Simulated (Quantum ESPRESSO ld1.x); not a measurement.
The protactinium ion Pa4+, configuration [Rn] 5f1.

All-electron calculation, scalar-relativistic Kohn-Sham, LDA (Slater exchange, VWN5 correlation), spin-polarised, spherical densities, point nucleus; open shells are filled with parallel spins first. Program: ld1.x of Quantum ESPRESSO 7.5.

Energy parts (eV):
| part | energy |
|---|---|
| total | -739871.9 |
| kinetic | 867087.8 |
| electron-nucleus | -1867474.2 |
| Hartree | 272703.7 |
| exchange-correlation | -12189.2 |

Orbitals (lengths in bohr, moments of r in powers of bohr; <r^-3> diverges for s and p1/2; r(max) is where P^2 peaks):
orbital	occ.	eigenvalue (eV)	r(max)	<r^-3>	<r^2>
1s down	1	-113009	0.0083	-	0.0002697
1s up	1	-113009	0.0083	-	0.0002697
2s up	1	-21073.6	0.049	-	0.004038
2s down	1	-21073.6	0.049	-	0.004038
2p up	3	-17575.0	0.042	45350	0.003593
2p down	3	-17575.0	0.042	45350	0.003593
3s up	1	-5328.62	0.139	-	0.02587
3s down	1	-5328.53	0.139	-	0.02587
3p up	3	-4355.31	0.141	10950	0.02765
3p down	3	-4355.22	0.141	10950	0.02765
3d up	5	-3498.09	0.116	1229	0.02300
3d down	5	-3498.01	0.116	1229	0.02300
4s up	1	-1375.40	0.309	-	0.1199
4s down	1	-1375.33	0.309	-	0.1199
4p up	3	-1057.41	0.329	2863	0.1398
4p down	3	-1057.35	0.329	2863	0.1398
4d up	5	-733.280	0.335	292.0	0.1528
4d down	5	-733.213	0.335	292.0	0.1528
4f up	7	-387.729	0.290	64.78	0.1539
4f down	7	-387.634	0.290	64.78	0.1538
5s up	1	-333.149	0.645	-	0.5184
5s down	1	-332.831	0.645	-	0.5180
5p up	3	-235.188	0.715	671.2	0.6601
5p down	3	-234.774	0.715	672.4	0.6593
5d up	5	-131.185	0.813	55.38	0.9256
5d down	5	-130.665	0.813	55.52	0.9244
6s up	1	-81.9992	1.37	-	2.420
6s down	1	-81.4386	1.37	-	2.427
6p up	3	-57.1181	1.62	122.4	3.470
6p down	3	-56.6664	1.62	121.3	3.488
5f up	1	-38.5097	1.08	5.652	2.267
5f down	0	-37.9552	1.08	5.633	2.287

The highest occupied level is 5f up at -38.510 eV. Summed over all electrons, <r^2> = 47.47 bohr^2, which gives a Langevin (diamagnetic) susceptibility term of -37.6 x 10^-6 cm^3/mol. Spin moment in Bohr magnetons: 1.

Timing: the calculation behind this took 0.81 s of wall time on one thread (processor not recorded).
